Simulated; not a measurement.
Calculated with an electronic-structure code (gas phase, PBE0-D4/def2-TZVP geometries, no zero-point term in ΔE). CBS: MP2 limit from def2 TZ/QZ plus the TZ coupled-cluster correction, frozen cores. This one scheme is used for every species. DFT in def2-TZVPP. Elements past krypton have def2 core potentials. For I outer-core shells are correlated without core-valence functions, which leaves a few kJ/mol of doubt a bond. Each species was taken in one conformer, which may not be the lowest.

Consider the formal exchange of groups at a C–O bond: `BOCF` + `CI` → `FCCI` + `BO`.

CCSD(T)/CBS gives -7.1 kcal/mol.

Question: Another level gave -6.2 kcal/mol. Which?
A. HF/def2-TZVPP
B. CAM-B3LYP-D4/def2-TZVPP
C. MP2/def2-TZVPP
D. CCSD(T)/def2-TZVPP

Answer: D. CCSD(T)/def2-TZVPP -6.2, CAM-B3LYP-D4 -4.9, MP2/def2-TZVPP -7.5, HF/def2-TZVPP -2.9 kcal/mol.

Largest T1 diagnostic among the species: 0.014.

At CCSD(T), def2-SVP lies +1.7 kcal/mol from the extrapolated value and def2-TZVPP +0.9 kcal/mol. The D4 term adds −0.7 kcal/mol with B3LYP and −0.4 kcal/mol with PBE0; it sums over pairs of atoms, weighted by their polarisabilities, and B3LYP, whose exchange is more repulsive, gets the larger term.

B3LYP here is the variant with VWN-RPA as its local correlation; programs differ in this.

CCSD(T)/CBS has its own doubt, a few kJ/mol and more with outer-core shells, so smaller differences from it don't rank the levels.

Wall times of runs on species here (5 to 8 atoms): CCSD(T)/def2-SVP single point (4 runs), 0.3 to 5.5 s each; CAM-B3LYP-D4/def2-TZVPP single point (4 runs), 0.75 to 3.5 s each; PBE0-D4/def2-TZVP relaxation (4 runs), 3.8 to 27 s each; PBE0-D4/def2-TZVP vibrational analysis (4 runs), 13 s to 2.1 min each. They ran on 2 to 4 threads of Arm Neoverse V1 (where recorded). Some hosts were shared, and the program was a development build.
